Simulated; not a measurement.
Reactions of C$_{2}$H$_{10}$SiSn, SMILES `CC[SiH2][SnH3]`.

Gas-phase electronic energies from the program, PBE0-D4/def2-TZVP geometries. CBS: MP2 limit from def2 TZ/QZ plus the TZ coupled-cluster correction, frozen cores. This one scheme is used for every species. Functionals use def2-TZVPP. Elements past krypton have def2 core potentials. For Br, Hf, Se, Sn outer-core shells are correlated without core-valence functions, which leaves a few kJ/mol of doubt a bond. Scalar relativity is left out up to krypton. One conformer a species, not always the lowest.

```tsv
reaction	PBE0-D4 (eV)	MP2/CBS(def2) (eV)
`CC[SiH2][SnH3]` + `F[SiH2]P` → `F[SiH2][SnH3]` + `CC[SiH2]P`	0.09	0.12
`CC[SiH2][SnH3]` + `N[SiH3]` → `N[SiH2][SnH3]` + `CC[SiH3]`	0.06	0.09
`CC[SiH2][SnH3]` + `[Cl][Hf]([Cl])([Cl])[SeH]` → `C[Se][Hf]([Cl])([Cl])[Cl]` + `C[SiH2][SnH3]`	-0.02	-0.09
`CC[SiH2][SnH3]` + H₂ → `C[SiH2][SnH3]` + CH₄	-0.81	-0.76
`CC[SiH2][SnH3]` + `S=CB(S)Cl` → `S=C[SiH2][SnH3]` + `CCB(S)Cl`	-0.04	-0.03
`CC[SiH2][SnH3]` + `[SiH3]C=S` → `S=C[SiH2][SnH3]` + `CC[SiH3]`	-0.06	-0.04
`CC[SiH2][SnH3]` + `Brc1ccccc1` → `CC[SiH2]Br` + `[SnH3][c]1ccccc1`	-0.94	-1.13
`CC[SiH2][SnH3]` + NH₃ → `CC[SiH2]N` + `[SnH4]`	-0.09	-0.12
`CC[SiH2][SnH3]` + `OCCCF` → `F[SiH2][SnH3]` + `CCCCCO`	-1.57	-1.78
`CC[SiH2][SnH3]` + `BN` → `N[BH][SnH3]` + `CC[SiH3]`	0.37	0.36
```

(1) Give the CCSD(T)/CBS values in the same order. (Best estimate.)

Largest T1 diagnostic: 0.015, for `[SiH3]C=S`.

## Answers

(1) The program gave: 0.11, 0.08, -0.04, -0.79, -0.04, -0.03, -1.08, -0.12, -1.70, 0.34 eV.

Wall-clock times of runs on species here (2 to 18 atoms): PBE0-D4/def2-TZVPP single point (26 runs), 0.05 to 67 s each on 2 to 4 threads, plus one NVIDIA H100 GPU for 4 of the runs; PBE0-D4/def2-TZVP vibrational analysis (21 runs), 0.15 s to 3.2 min each on 2 to 4 threads, plus one NVIDIA H100 GPU for 2 of the runs. They ran on various AMD EPYC, Arm Neoverse and Intel Xeon processors (where recorded). Some hosts and some GPUs were shared, and the program was a development build.
